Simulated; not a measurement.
Results of a calculation; reference values are marked as such.
Species: Cm XXXVI. Configuration: [Kr] 4d10 4f14 5s1. Code: a radial shooting solver on a logarithmic mesh with Libxc functionals. Model: Dirac Kohn-Sham, PBE, spin-unpolarised, spherical densities, finite nucleus; Fermi nuclear charge, rms radius 5.8153 fm.

Spin-orbit splittings of the eigenvalues, e(l+1/2) - e(l-1/2), with zeta = 2 splitting/(2l+1) and mean radii in bohr:

shell  occ.  splitting (eV)  zeta (eV)  <r> j=l-1/2  <r> j=l+1/2
2p        6            4744       3163      0.04252      0.05330
3p        6            1110      739.9       0.1289       0.1482
3d       10           220.3      88.12       0.1273       0.1330
4p        6           303.4      202.3       0.2927       0.3281
4d       10           56.17      22.47       0.3211       0.3311
4f       14           15.74      4.496       0.3113       0.3159
5p        0           101.3      67.53       0.5693       0.6197
5d        0           19.07      7.627       0.6377       0.6508
5f        0           5.283      1.510       0.6736       0.6788

Timing: the run behind this took 0.15 s on one thread (processor not recorded).
